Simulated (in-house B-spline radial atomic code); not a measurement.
# Ionising Fr43+ with different functionals

Computed with an all-electron radial atomic-structure program (B-spline basis): four-component Dirac-Coulomb Hamiltonian, Fermi nucleus of rms radius 5.6951 fm, spin-restricted, spherical fractional occupations for the functionals. The ionisation energy is the difference of two self-consistent energies, [Kr] 4d8 → [Kr] 4d7, without Breit or QED terms; ε is the level of the shell that loses the electron (mean over j). The electron is taken from both j subshells in proportion to 2j + 1, so the result is a j average, not the step between ground levels.

```json
{"method": "PBE", "rung": "GGA", "ΔSCF (eV)": "2269.7", "-ε(4d) (eV)": "2236.4"}
{"method": "BLYP", "rung": "GGA", "ΔSCF (eV)": "2269.3", "-ε(4d) (eV)": "2236.0"}
{"method": "RPBE", "rung": "GGA", "ΔSCF (eV)": "2269.8", "-ε(4d) (eV)": "2236.5"}
{"method": "PW91", "rung": "GGA", "ΔSCF (eV)": "2270.0", "-ε(4d) (eV)": "2236.6"}
```

(1) How do they compare with the NIST value?

Results:

(1) NIST lists 2247 eV ± 4 (tabulated theory, ground level to ground level). Errors run from +22.3 to +23.0 eV. The correlated functionals all miss on the same side by more than they spread, so the cause is common to them (Breit-QED terms, spin polarisation, the choice among j levels, multiplet and fine-structure energies, or a listed next ion that isn't the cheapest removal here) and closeness doesn't rank the functionals.

Cost: 4 timed runs behind this took 0.78 to 1 s of wall time each, on one thread (processor not recorded).
